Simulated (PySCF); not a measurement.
The PySCF input:
```python
from pyscf import gto, scf, dft

mol = gto.Mole()
mol.atom = '''
    Si   -0.032698   -0.015437    0.553070
    F     1.105724   -0.706254   -0.386345
    F    -1.054860    0.730267   -0.473986
'''
mol.basis = 'def2-svp'
mol.charge = 0
mol.spin = 2
mol.verbose = 4
mol.build()

mf = dft.UKS(mol)
mf.xc = 'pbe0'
mf.kernel()
```

Question: What does this run give for the total energy, dipole moment, HOMO energy, number of basis functions, <S^2>, nuclear repulsion energy?

Answer: 
* **total energy**: -488.5815 Eh
* **dipole moment**: 2.13 D
* **HOMO energy**: -5.12 eV
* **number of basis functions**: 46
* **<S^2>**: 2.001
* **nuclear repulsion energy**: 98.3405 Eh

These values belong to the triplet set in the input, which is an excited state: the ground state of SiF2 is a closed-shell singlet.
